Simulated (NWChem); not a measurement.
```tsv
	SMILES	formula	geometry optimised at
A	[Cl][Mo](=[NH])([Br])=[NH]	MoN2H2BrCl	PBE0/def2-SVP
B	[Ge]([NH2])[Cl]	GeNH2Cl, singlet	PBE-D3(BJ)/def2-SVP
C	C/C=C\C	C4H8	B3LYP/6-31G* (spherical d)
D	[F][Sn][I]	SnIF, singlet	PBE0/def2-SVP
```

**Question.** Rank by dipole moment, lowest first, as NWChem gives it at LRC-wPBEh/def2-SVP; def2 core potentials past Kr. Flexible species stand in one conformer each, which need not be the lowest.

**Answer.** C (0.24 D), B (3.05 D), D (3.40 D), A (3.67 D)
